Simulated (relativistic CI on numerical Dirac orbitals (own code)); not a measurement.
# Sensitivity of the levels of Md82+ to α and to the nuclear radius

Calculated at this level of theory: Dirac-Coulomb-Breit CI, orbitals from a KLI potential per configuration, derivatives by finite differences, unscaled Slater integrals, QED left out (own radial code, finite nucleus).

Configuration list (outside the closed core [Ne]): 3s²3p⁶3d, 3s²3p⁵3d², 3s²3p⁴3d³, 3s3p⁶3d², 3p⁶3d³, 3s3p⁵3d³, 3s²3p⁶4s, 3s²3p⁶4p. Levels of other configurations are missing.

With x = (α/α₀)² − 1 an excitation energy changes as ω = ω₀ + qx; K = 2q/ω₀ is the relative enhancement. Terms are leading LS components, so labels can repeat. The field-shift factor is F = δν/δ⟨r²⟩ for the transition from the lowest level.

Lowest level 3s²3p⁶3d ²D3/2.

```tsv
Level	ω₀ (cm⁻¹)	q (cm⁻¹)	K	F (GHz/fm²)
3s²3p⁶3d ²D5/2	2633060	2.743e+06	2.08	332
3s²3p⁵3d² ⁴D°3/2	3177250	344700	0.217	223
3s²3p⁵3d² ⁴D°1/2	3237574	373600	0.231	227
3s²3p⁵3d² ⁴F°5/2	3262139	336300	0.206	230
3s²3p⁵3d² ²G°7/2	3272525	313100	0.191	234
3s²3p⁵3d² ²P°3/2	3586838	378600	0.211	239
3s²3p⁵3d² ⁴D°5/2	5728228	3.07e+06	1.07	558
3s²3p⁵3d² ⁴G°9/2	5770016	3.035e+06	1.05	582
3s²3p⁵3d² ⁴F°7/2	5820872	3.057e+06	1.05	576
3s²3p⁵3d² ⁴D°3/2	5873690	3.081e+06	1.05	553
3s²3p⁵3d² ⁴P°5/2	5890110	3.066e+06	1.04	564
3s²3p⁵3d² ²H°11/2	5894107	3.013e+06	1.02	589
3s²3p⁵3d² ²G°7/2	5915048	3.048e+06	1.03	563
```

At this charge energies of transitions that change n are usually good to better than 1 %, and those within a shell (Δn = 0) to a few per cent.
